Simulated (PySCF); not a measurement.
## Two-photon absorption: `C1(C(CF)(F)F)=NC=C[Se]1`, C$_{5}$H$_{4}$F$_{3}$NSe

Geometry:
| atom | x (Å) | y (Å) | z (Å) |
| --- | --- | --- | --- |
| F1 | -1.524 | 1.840 | 0.389 |
| C2 | -2.066 | 0.719 | -0.165 |
| C3 | -1.295 | -0.517 | 0.308 |
| F4 | -1.575 | -0.788 | 1.616 |
| F5 | -1.769 | -1.595 | -0.381 |
| C6 | 0.181 | -0.373 | 0.158 |
| N7 | 0.754 | -0.062 | -0.949 |
| C8 | 2.095 | 0.028 | -0.839 |
| C9 | 2.633 | -0.207 | 0.390 |
| Se10 | 1.322 | -0.608 | 1.633 |
| H11 | -3.113 | 0.656 | 0.149 |
| H12 | -1.974 | 0.794 | -1.252 |
| H13 | 2.656 | 0.283 | -1.721 |
| H14 | 3.675 | -0.170 | 0.643 |

Method: TDDFT B3LYP/def2-SVPD excited states, vertical, gas phase in PySCF 2.14.0. Geometry: GFN2-xTB.

The calculation is non-relativistic, which matters for the atoms heavier than Zn.

(1) How strongly do the lowest singlets absorb one photon, and two photons of half the energy?

## Answers

(1) δ for parallel linear polarisation; σ at the peak of a Lorentzian of half width 0.1 eV, single beam; Ω is circular over linear.
| state | E (eV) | f | photon λ (nm) | δ (au) | σ (GM) | Ω | main |
| --- | --- | --- | --- | --- | --- | --- | --- |
| S1 | 4.93 | 0.001 | 503 | <0.1 | 0.00 | – | HOMO−2→LUMO 0.66, HOMO−1→LUMO 0.33 |
| S2 | 5.03 | 0.092 | 493 | 44.9 | 0.42 | 0.72 | HOMO→LUMO 0.90 |
| S3 | 5.43 | 0.001 | 457 | 0.45 | 0.01 | 1.47 | HOMO→LUMO+1 0.98 |
| S4 | 5.69 | 0.066 | 436 | 14.5 | 0.17 | 1.42 | HOMO−1→LUMO 0.57, HOMO−2→LUMO 0.29 |
| S5 | 6.10 | 0.002 | 406 | 5.45 | 0.07 | 1.40 | HOMO−1→LUMO+1 0.68, HOMO−2→LUMO+1 0.30 |

Among these, the strongest one-photon state is S2, the strongest two-photon state S2, with a dipole change of 1.2 D (relaxed, norm of the difference vector).

Timing: the PySCF run behind this (14 atoms in its input) needed 1.7 min (wall time) on one thread of Arm Neoverse V2. The host was shared, so the time is rough.
